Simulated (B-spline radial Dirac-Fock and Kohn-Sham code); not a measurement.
# Magnetic form factor of the 5d shell of Np²²⁺

System: neptunium as Np²²⁺, [Xe] 4f14 5d3.

The computed values come from a B-spline atomic structure program: Dirac-Fock orbitals of the configuration average with a finite nucleus. ⟨j_K⟩ is the integral of the 5d radial density with the spherical Bessel function j_K(4πsr), s = sin θ/λ.

| s (Å⁻¹) | ⟨j0⟩ | ⟨j2⟩ | ⟨j4⟩ |
| --- | --- | --- | --- |
| 0 | 1.0000 | 0.0000 | 0.0000 |
| 0.05 | 0.9881 | 0.0048 | 0.0000 |
| 0.07 | 0.9767 | 0.0093 | 0.0000 |
| 0.08 | 0.9697 | 0.0121 | 0.0000 |
| 0.1 | 0.9530 | 0.0186 | 0.0001 |
| 0.12 | 0.9329 | 0.0265 | 0.0002 |
| 0.14 | 0.9096 | 0.0355 | 0.0004 |
| 0.17 | 0.8692 | 0.0510 | 0.0010 |
| 0.2 | 0.8229 | 0.0684 | 0.0018 |
| 0.24 | 0.7536 | 0.0936 | 0.0035 |
| 0.3 | 0.6385 | 0.1333 | 0.0080 |
| 0.36 | 0.5173 | 0.1713 | 0.0152 |
| 0.43 | 0.3788 | 0.2085 | 0.0272 |
| 0.52 | 0.2210 | 0.2381 | 0.0480 |
| 0.62 | 0.0883 | 0.2427 | 0.0752 |
| 0.75 | -0.0089 | 0.2089 | 0.1088 |
| 0.91 | -0.0340 | 0.1332 | 0.1331 |
| 1.1 | 0.0017 | 0.0468 | 0.1269 |
| 1.32 | 0.0442 | -0.0050 | 0.0857 |
| 1.6 | 0.0502 | -0.0055 | 0.0284 |

Radial moments of the shell: ⟨r²⟩ = 0.6505, ⟨r⁴⟩ = 0.5907, ⟨r⁶⟩ = 0.6899 in powers of bohr.
